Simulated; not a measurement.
PBE-D3(BJ) against B3LYP (VWN5)-D3(BJ) for [BeH2]+, multiplicity 2. Each level is taken at its own relaxed geometries (where no basis is named, def2-TZVP; DFT functionals carry a dispersion term only where D3 is named; B3LYP without a tag has the VWN-RPA local term).

The structure compared is the lowest at B3LYP (VWN5)-D3(BJ) among those that both levels reach and that pass the checks made (modes over 15 cm⁻¹, clear bonding, no singlet with degenerate open orbitals and, where defined, T1 under 0.022 for singlets or 0.03 for open shells and <S²> within 0.1 of the pure value). Its geometry at B3LYP (VWN5)-D3(BJ):

```xyz
3

Be    -0.2106     0.4560     0.4150
H      0.4510    -0.7901     0.5856
H     -0.2404     0.3341    -1.0006
```
Charge +1, spin multiplicity 2.

```json
[
 {"quantity": "mean Be–H bond (Å)", "B3LYP/6-31G*": "1.417", "PBE-D3(BJ)": "1.427", "B3LYP (VWN5)-D3(BJ)": "1.421", "PBE-D3(BJ) − B3LYP (VWN5)-D3(BJ)": "+0.006"},
 {"quantity": "highest mode (cm⁻¹)", "B3LYP/6-31G*": "1829", "PBE-D3(BJ)": "1767", "B3LYP (VWN5)-D3(BJ)": "1780", "PBE-D3(BJ) − B3LYP (VWN5)-D3(BJ)": "-13"},
 {"quantity": "harmonic zero-point energy (kcal/mol)", "B3LYP/6-31G*": "5.32", "PBE-D3(BJ)": "5.13", "B3LYP (VWN5)-D3(BJ)": "5.10", "PBE-D3(BJ) − B3LYP (VWN5)-D3(BJ)": "+0.03"}
]
```

The ab initio and DFT runs are unrestricted. Only some starts were tried; other isomers or loose complexes may lie lower. Modes are matched by rank, not by symmetry. CCSD(T) was run as well, but none of its ends passes the checks.

B3LYP (VWN5)-D3(BJ) is itself an approximate functional, so these are differences between two approximations. Differences are taken before rounding.
Like structures have the same bonds, angles within 12° and torsions within 30°; open shells and d-metal species must also agree within 0.045 Å and 12 % in the top mode, and such a diatomic may not be both longer by over 0.015 Å and stiffer by over 3 % at one level, to screen out the grossest mismatches of electronic state.
Bonds are judged by distance (1.2 times the sum of covalent radii, 1.32 for bridging hydrogen, 1.5 where pieces are held stiffly; atoms across a flat four-ring of two O, N, S or halogen bridges, and doubly bridged s-block atoms, are not joined).
